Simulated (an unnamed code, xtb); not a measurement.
PBE-D3(BJ) against PBE0-D3(BJ) for C4H7 (SMILES [CH]=C(C)C), multiplicity 2. Each level is taken at its own relaxed geometries (xtb for GFN2-xTB; the unnamed code for the rest; where no basis is named, def2-TZVP; DFT functionals carry a dispersion term only where D3 is named).

The structure compared is the lowest at PBE0-D3(BJ) among those that both levels reach and that pass the checks made (modes over 15 cm⁻¹, clear bonding, no singlet with degenerate open orbitals and, where defined, T1 under 0.022 for singlets or 0.03 for open shells and <S²> within 0.1 of the pure value). Its geometry at PBE0-D3(BJ):

```xyz
11

C     -0.6521     1.5695     0.0719
C     -0.0986     0.3837     0.0186
C      1.3888     0.1888     0.0291
C     -0.9251    -0.8734    -0.0578
H     -1.6523     1.9777     0.0787
H      1.9173     1.1396     0.0867
H      1.6869    -0.4301     0.8815
H      1.7111    -0.3371    -0.8754
H     -1.9939    -0.6603    -0.0623
H     -0.6784    -1.4341    -0.9651
H     -0.7039    -1.5242     0.7942
```
Charge 0, spin multiplicity 2.

| quantity | GFN2-xTB | PBE-D3(BJ) | PBE0-D3(BJ) | PBE-D3(BJ) − PBE0-D3(BJ) |
|---|---|---|---|---|
| shortest C–C bond (Å) | 1.294 | 1.317 | 1.310 | +0.008 |
| longest C–C bond (Å) | 1.523 | 1.517 | 1.506 | +0.010 |
| mean C–H bond (Å) | 1.085 | 1.099 | 1.091 | +0.007 |
| highest mode (cm⁻¹) | 3201 | 3169 | 3255 | -86 |
| harmonic zero-point energy (kcal/mol) | 58.02 | 57.41 | 59.26 | -1.85 |

The ab initio and DFT runs are unrestricted. Only some starts were tried; other isomers or loose complexes may lie lower. Modes are matched by rank, not by symmetry. 

PBE0-D3(BJ) is itself an approximate functional, so these are differences between two approximations. Differences are taken before rounding.
Like structures have the same bonds, angles within 12° and torsions within 30°; open shells and d-metal species must also agree within 0.045 Å and 12 % in the top mode, and such a diatomic may not be both longer by over 0.015 Å and stiffer by over 3 % at one level, to screen out the grossest mismatches of electronic state.
GFN2-xTB: This xTB method has no spin polarisation; the multiplicity only sets the occupations.
Bonds are judged by distance (1.2 times the sum of covalent radii, 1.32 for bridging hydrogen, 1.5 where pieces are held stiffly; atoms across a flat four-ring of two O, N, S or halogen bridges, and doubly bridged s-block atoms, are not joined).
